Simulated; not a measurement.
Results of a calculation; reference values are marked as such.
Ni XIV, configuration [Ne] 3s2 3p3. Level of theory: Dirac Kohn-Sham, BLYP, spin-unpolarised, spherical densities, finite nucleus; open shells fill j = l - 1/2 first; Fermi nuclear charge, rms radius 3.7757 fm (a radial shooting solver on a logarithmic mesh with Libxc functionals).

Spin-orbit splittings of the eigenvalues, e(l+1/2) - e(l-1/2), with zeta = 2 splitting/(2l+1) and mean radii in bohr:

shell	occ.	splitting (eV)	zeta (eV)	<r> j=l-1/2	<r> j=l+1/2
2p	6	17.73	11.82	0.2113	0.2144
3p	3	3.416	2.278	0.6346	0.6400

Cost: the calculation behind this took 0.07 s on one thread (processor not recorded).
